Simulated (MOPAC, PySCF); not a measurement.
[Ni(formamidinato)2], neutral singlet in the gas phase. This singlet lies 0.42 eV below the relaxed triplet at the level PBE-D3(BJ)/def2-TZVP // PBE-D3(BJ)/def2-SVP (PySCF).

Cartesian coordinates (Å):
```xyz
13

Ni     0.0605    -0.2765     0.0565
C      1.8986     0.1860    -1.2629
N      1.9295     0.1629     0.0678
N      0.8113    -0.4437    -1.7027
H      2.6726     0.6579    -1.9133
H      2.5769     0.7844     0.5568
H      0.5334    -0.3242    -2.6789
C     -1.9095    -0.1364     1.2527
N     -1.8192    -0.6672     0.0352
N     -0.7009    -0.0604     1.8057
H     -2.8584     0.1909     1.7399
H     -2.6193    -0.5911    -0.5960
H     -0.5759     0.5178     2.6391
```
Charge 0, multiplicity 1.

All levels are single points at this geometry (PBE-D3(BJ)/def2-SVP); Pople sets use spherical d functions. Orbital energies aren't observables, and empty levels follow the basis.

```
level                                     HOMO (eV)  LUMO (eV)  gap (eV)  dipole (D)  vertical IE, Delta-SCF (eV)
----------------------------------------  ---------  ---------  --------  ----------  ---------------------------
PBE-D3(BJ)/def2-TZVP in PySCF                 -3.74      -2.45      1.29        3.04                            –
TPSSh-D3(BJ)/def2-TZVP in PySCF               -4.60      -1.65      2.95        3.13                            –
B3LYP/3-21G in PySCF                          -3.69       0.19      3.88        3.76                            –
B3LYP/6-311+G** (LANL2DZ on Ni) in PySCF      -5.65      -1.42      4.23        3.38                            –
B3LYP/6-31G* (LANL2DZ on Ni) in PySCF         -5.23      -0.94      4.29        3.51                         7.27
B3LYP/LANL2DZ in PySCF                        -5.34      -1.00      4.33        4.04                            –
BP86/6-31G* (LANL2DZ on Ni) in PySCF          -3.71      -2.29      1.42        3.38                            –
M06-2X/6-31G* (LANL2DZ on Ni) in PySCF        -7.11       0.71      7.82        3.66                            –
SVWN5/6-31G* (LANL2DZ on Ni) in PySCF         -3.68      -2.46      1.22        3.47                            –
HF/3-21G in PySCF                             -8.60       2.93     11.53        4.54                            –
HF/6-31G* (LANL2DZ on Ni) in PySCF            -8.95       2.05     11.00        4.02                            –
PM6 in MOPAC                                  -7.37       1.10      8.47        4.15                            –
PM7 in MOPAC                                  -6.19      -0.28      5.90        4.64                            –
```
